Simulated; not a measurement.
A set of 12 reactions (group exchange), with CCSD(T)/CBS values in kJ/mol:

```
                                                                               reaction     ΔE
                                `C[Si](O)(O)O` + `BOC(O)O` → `BO[Si](C)(O)O` + `OC(O)O`    2.3
         `[SiH3][CH2][GaH][Cl]` + `[SH][GeH3]` → `[SiH3][CH2][GeH2][SH]` + `[Cl][GaH2]`   11.9
                      `O[SiH2][SiH2][SeH]` + `C=CCO` → `C=C([SeH])CO` + `O[SiH2][SiH3]`  106.8
                        `[SiH3][SiH]1CO1` + `NC/N=C/S` → `NC/N=C/[SiH3]` + `S[SiH]1CO1`  -68.8
     `CS[SiH2][GeH3]` + `[SiH3][SiH2][GeH3]` → `[GeH3][SiH2][SiH2][SiH2][GeH3]` + CH₃SH   38.3
                            `OC1N[B]1[GeH3]` + `CO[SiH3]` → `CO[SiH2][GeH3]` + `OC1BN1`   -1.4
                                        `CNC(C)C` + `CCC(C)O` → `CC(C)C(C)O` + `CC(C)N`  -36.8
                             `B[CH2][GeH3]` + `C=C(N)Cl` → `N/C(Cl)=[CH]/[GeH3]` + `BC`   10.5
                                    `[Cl][SnH3]` + `N#CC=O` → `N#[C][SnH2][Cl]` + `C=O`  -49.3
                                    `[SiH3][GeH3]` + `NCSCO` → `NC[SiH2][GeH3]` + `OCS`   -3.6
`C[O][SnH]([Cl])[S]C` + `O=C=N[SiH](F)Cl` → `C[Si](F)(Cl)N=C=O` + `C[O][SnH]([SH])[Cl]`  -73.4
                                          `CB(N)F` + `ClCC1CO1` → `CB(F)CCl` + `NC1CO1`  140.9
```

Program: an electronic-structure code. Geometries: PBE0-D4/def2-TZVP. ΔE: electronic, gas phase. CBS: MP2 limit from def2 TZ/QZ plus the TZ coupled-cluster correction, frozen cores. This one scheme is used for every species. Double bonds are as drawn, so ΔE can hold a change between cis and trans. Functionals use def2-TZVPP. B3LYP here is the variant with VWN-RPA as its local correlation; programs differ in this. def2 core potentials past Kr. For Ga, Ge, Se, Sn outer-core shells are correlated without core-valence functions, which leaves a few kJ/mol of doubt a bond. Scalar relativity is left out up to krypton. One conformer a species, not always the lowest.

(1) Give the mean, mean absolute and largest difference (level minus CCSD(T)/CBS, kJ/mol) for: r2SCAN-D4, PBE0-D4, ωB97M-V, B2PLYP, PBE, r2SCAN, B3LYP, HF/def2-TZVPP, CCSD/def2-TZVPP, HF/def2-QZVPP, MP2/def2-QZVPP, HF/CBS(def2), MP2/CBS(def2), CCSD/CBS(def2). (Estimate.)

The largest T1 diagnostic in the set is 0.016, for `N#CC=O` (customary mark 0.02).

CCSD(T)/CBS is a level of theory with its own doubt, and the functionals carry their triple-zeta basis error, so these figures describe this set and don't rank the functionals.

Answers

(1) Computed: 
```csv
level,mean,mean absolute,largest
r2SCAN-D4,2.4,5.0,18.2
PBE0-D4,1.8,5.5,16.7
ωB97M-V,-0.5,2.5,7.0
B2PLYP,2.1,3.1,8.9
PBE,4.6,7.7,25.9
r2SCAN,2.8,5.1,18.6
B3LYP,3.8,5.1,15.2
HF/def2-TZVPP,1.2,4.5,15.1
CCSD/def2-TZVPP,-0.8,1.7,-5.5
HF/def2-QZVPP,1.2,4.6,16.0
MP2/def2-QZVPP,-0.1,2.2,5.8
HF/CBS(def2),1.2,4.6,16.1
MP2/CBS(def2),0.2,2.1,6.7
CCSD/CBS(def2),-0.3,1.2,-3.1
```

Wall times of runs on species here (4 to 18 atoms): PBE0-D4/def2-TZVPP single point (48 runs), 0.35 to 6 s each on 2 to 4 threads, plus one NVIDIA H100 GPU for 5 of the runs; B97M-V/def2-TZVPP single point (37 runs), 0.9 to 13 s each on 2 to 4 threads, plus one NVIDIA H100 GPU for 3 of the runs; wB97M-V/def2-TZVPP single point (48 runs), 1.1 to 17 s each on 2 to 4 threads, plus one NVIDIA H100 GPU for 5 of the runs; MP2/def2-QZVPP single point (44 runs), 4.4 to 45 s each on 2 to 4 threads, plus one NVIDIA H100 GPU for 5 of the runs; PBE0-D4/def2-TZVP relaxation (48 runs), 2.7 to 82 s each on 2 to 4 threads, plus one NVIDIA H100 GPU for 5 of the runs; PBE0-D4/def2-TZVP vibrational analysis (35 runs), 4 s to 3.5 min each on 2 to 4 threads, plus one NVIDIA H100 GPU for one of the runs. They ran on various AMD EPYC, Arm Neoverse and Intel Xeon processors (where recorded). Some hosts and some GPUs were shared with other jobs. The program was a development build.
